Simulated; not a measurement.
Tc3+, 40 electrons, occupied as [Kr] 4d4.

Method: scalar-relativistic Kohn-Sham, revPBE, spin-polarised, spherical densities, point nucleus; open shells are filled with parallel spins first (spin-orbit coupling, left out, can overturn this in heavy ions); computed with a radial shooting solver on a logarithmic mesh with Libxc functionals.

Energy parts (Ry):
part                        energy
total                  -8568.06128
kinetic                 8847.53181
electron-nucleus      -20559.50333
Hartree                 3399.35890
exchange-correlation    -255.44866

Orbitals (lengths in bohr, moments of r in powers of bohr; r(max) is where P^2 peaks):
| orbital | occ. | eigenvalue (Ry) | r(max) |
|---|---|---|---|
| 1s up | 1 | -1536.151 | 0.02228 |
| 1s down | 1 | -1536.152 | 0.02228 |
| 2s up | 1 | -221.1210 | 0.1262 |
| 2s down | 1 | -221.0779 | 0.1262 |
| 2p up | 3 | -198.1094 | 0.1008 |
| 2p down | 3 | -198.0776 | 0.1008 |
| 3s up | 1 | -40.38173 | 0.3722 |
| 3s down | 1 | -40.36120 | 0.3723 |
| 3p up | 3 | -32.83162 | 0.3656 |
| 3p down | 3 | -32.80789 | 0.3657 |
| 3d up | 5 | -20.62891 | 0.3114 |
| 3d down | 5 | -20.59008 | 0.3116 |
| 4s up | 1 | -7.69993 | 0.9503 |
| 4s down | 1 | -7.47981 | 0.9456 |
| 4p up | 3 | -5.62887 | 1.023 |
| 4p down | 3 | -5.38996 | 1.016 |
| 4d up | 4 | -2.67621 | 1.238 |
| 4d down | 0 | -2.42656 | 1.228 |
| 5s up | 0 | -2.08164 | 2.357 |
| 5s down | 0 | -1.93306 | 2.409 |
| 5p up | 0 | -1.60494 | 2.749 |

The highest occupied level is 4d up at -36.412 eV. Spin moment in Bohr magnetons: 4. For comparison, the ionisation energy in NIST's Atomic Spectra Database is 41 eV (theoretical). In exact Kohn-Sham theory the highest level is minus the ionisation energy, but local and semilocal functionals leave it too shallow, through self-interaction and a potential that decays too fast; potentials with the right tail come closer.

Timing: the run behind this took 0.22 s on one thread (processor not recorded).
